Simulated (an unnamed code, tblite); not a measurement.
Cost and result up the ladder for trans-Co(H2O)2(acac)2 (C₁₀H₁₈CoO₆) (35 atoms). The state is a quartet with charge 0. Geometry: r2SCAN-D4/def2-SVP.

Cartesian coordinates in Å:
```
Co 0.0006 -0.0002 -0.0001
O -2.1448 -0.1375 0.5033
H -2.1834 0.7804 0.8180
H -1.9749 -0.6449 1.3138
O 2.1457 0.1374 -0.5036
H 1.9760 0.6445 -1.3143
H 2.1842 -0.7807 -0.8179
O 0.3075 -0.8209 1.8056
C 0.8582 -0.2342 2.7914
C 1.3517 -1.1333 3.8978
C 1.0112 1.1633 2.9137
C 0.5225 2.0982 1.9763
C 0.6776 3.5734 2.2514
O -0.0703 1.7967 0.8915
H 1.7663 -0.5802 4.7512
H 0.5251 -1.7759 4.2413
H 2.1234 -1.8079 3.4919
H 1.4955 1.5475 3.8136
H 1.1349 3.7849 3.2275
H -0.3088 4.0614 2.1920
H 1.2959 4.0214 1.4557
O -0.3092 0.8212 -1.8054
C -0.8623 0.2343 -2.7899
C -1.3615 1.1334 -3.8937
C -1.0125 -1.1635 -2.9131
C -0.5195 -2.0980 -1.9777
C -0.6685 -3.5734 -2.2552
O 0.0741 -1.7960 -0.8934
H -1.7752 0.5800 -4.7475
H -2.1358 1.8036 -3.4850
H -0.5386 1.7807 -4.2373
H -1.4978 -1.5479 -3.8124
H -1.1352 -3.7852 -3.2265
H -1.2737 -4.0279 -1.4537
H 0.3217 -4.0547 -2.2093
```

The unnamed code on 2 threads of AMD EPYC 7R13 on a shared host and a share (18 GiB) of an NVIDIA H100 80GB HBM3; xTB runs through tblite on one thread. Times are rough, summed over both states, and most runs start from the orbitals of an earlier one. CAM-B3LYP-D4/def2-TZVP serves as the yardstick here, not as an exact answer. The other state is a quintet, and no other spin of it was run.

The xTB rows come from tblite. LC-ωPBE has ω = 0.4 bohr⁻¹. Single mean-field runs in def2-TZVP are fitted with def2-universal-jkfit. The order of the spin states hangs on the level: the doublet lies 0.30 eV below the quartet at PBE-D4/def2-TZVP, but 0.04 eV above it at r2SCAN-D4/def2-TZVP.

At PBE0-D4/def2-TZVP the highest occupied level of the quartet has α spin (-5.99 eV), and emptying it gives a triplet, which wasn't run; the ionisation energy to the quintet shown is then probably not the lowest one.

Raw xTB energies of ions are shifted by several eV, and xTB has no spin-polarisation term.

```tsv
level	functions	wall time	vertical IE (eV)	difference from CAM-B3LYP-D4/def2-TZVP (eV)
GFN2-xTB	91	-	11.56	3.90
GFN1-xTB	109	-	13.04	5.38
revPBE-D4/def2-TZVP	649	17 s	6.53	-1.13
PBE-D4/def2-TZVP (with forces)	649	18 s	6.52	-1.13
PBE0-D4/def2-TZVP	649	23 s	7.29	-0.36
CAM-B3LYP-D4/def2-TZVP (with forces)	649	29 s	7.66	0.00
r2SCAN-D4/def2-TZVP	649	30 s	6.70	-0.96
LC-ωPBE/def2-TZVP	649	30 s	7.83	0.17
```
